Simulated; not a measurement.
`[CH3][In]([CH3])[OH]` + `C=[C](N)[AlH2]` → `[CH3][In]([CH3])[NH2]` + `C=[C](O)[AlH2]`  (redistribution)

Computed with an electronic-structure code on PBE0-D4/def2-TZVP structures; ΔE is electronic, products minus reactants. CCSD(T)/CBS adds triple-zeta CCSD(T) − MP2 to the extrapolated MP2 energy (def2 sets, frozen cores). DFT in def2-TZVPP. def2 core potentials past Kr. For In outer-core shells are correlated without core-valence functions, which leaves a few kJ/mol of doubt a bond. One conformer a species, not always the lowest.

`[CH3][In]([CH3])[OH]`:

```xyz
11

C    -1.009   -0.768   -1.554
In    0.098    0.235   -0.011
C     0.717   -0.196    1.989
O     0.766    2.056   -0.527
H    -1.443   -0.038   -2.239
H    -1.805   -1.381   -1.131
H    -0.339   -1.419   -2.120
H     1.215    0.683    2.397
H     1.410   -1.040    2.000
H    -0.140   -0.451    2.614
H     0.531    2.320   -1.419
```

`C=[C](N)[AlH2]`:

Cartesian coordinates in Å:
```
C 1.321 -0.383 0.358
C 0.161 0.202 0.001
N 0.076 1.518 -0.405
Al -1.389 -0.963 0.173
H 2.282 0.130 0.309
H 1.336 -1.401 0.727
H -0.727 1.792 -0.942
H 0.928 1.982 -0.683
H -2.820 -0.469 -0.320
H -1.167 -2.408 0.782
```

`[CH3][In]([CH3])[NH2]`:

Cartesian coordinates in Å:
```
C -0.827 -0.888 -1.739
In -0.017 -0.036 0.060
C 1.294 1.638 0.367
N -0.587 -0.973 1.758
H -0.023 -1.198 -2.409
H -1.438 -0.153 -2.266
H -1.444 -1.755 -1.504
H 0.765 2.571 0.162
H 1.648 1.658 1.398
H 2.154 1.585 -0.303
H -1.215 -1.758 1.793
H -0.310 -0.693 2.684
```

`C=[C](O)[AlH2]`:

Cartesian coordinates in Å:
```
C 1.264 -0.735 0.160
C 0.225 0.070 0.418
O 0.191 0.713 1.627
Al -1.135 0.236 -0.969
H 2.070 -0.890 0.872
H 1.320 -1.257 -0.787
H -0.601 1.252 1.682
H -2.381 1.185 -0.688
H -0.953 -0.574 -2.316
```

| level | ΔE (kcal/mol) |
| --- | --- |
| r2SCAN-D4 | 11.9 |
| r2SCANh-D4 | 11.7 |
| B2PLYP | 11.5 |
| CCSD/CBS(def2) | 10.8 |

Question: What does CCSD(T)/CBS give? (Estimate.)

Answer: Computed: +10.9 kcal/mol. The listed levels differ from it by 1.0, 0.8, 0.6, -0.1 kcal/mol.

Largest T1 diagnostic among the species: 0.014.

Leaving LDA and LC-ωPBE aside and taking each functional with its dispersion term where it has one, the values, not all of them listed here, spread over 1.7 kcal/mol, from ωB97M-V to revPBE-D4.

CCSD(T)/CBS has its own doubt, a few kJ/mol and more with outer-core shells, so smaller differences from it don't rank the levels.

Wall-clock times of runs on species here (9 to 12 atoms): revPBE-D4/def2-TZVPP single point (4 runs), 1.2 to 2.7 s each; LC-wPBE/def2-TZVPP single point (3 runs), 2.4 to 3.2 s each; r2SCAN-D4/def2-TZVPP single point (4 runs), 2.8 to 6.5 s each; B97M-V/def2-TZVPP single point (4 runs), 4.8 to 12 s each; PBE0-D4/def2-TZVP relaxation (4 runs), 22 to 64 s each; PBE0-D4/def2-TZVP vibrational analysis (4 runs), 97 s to 2.6 min each. They ran on 2 to 4 threads of Arm Neoverse V1 or Arm Neoverse V2 (where recorded). Some hosts were shared, so the times are rough. The program was a development build.
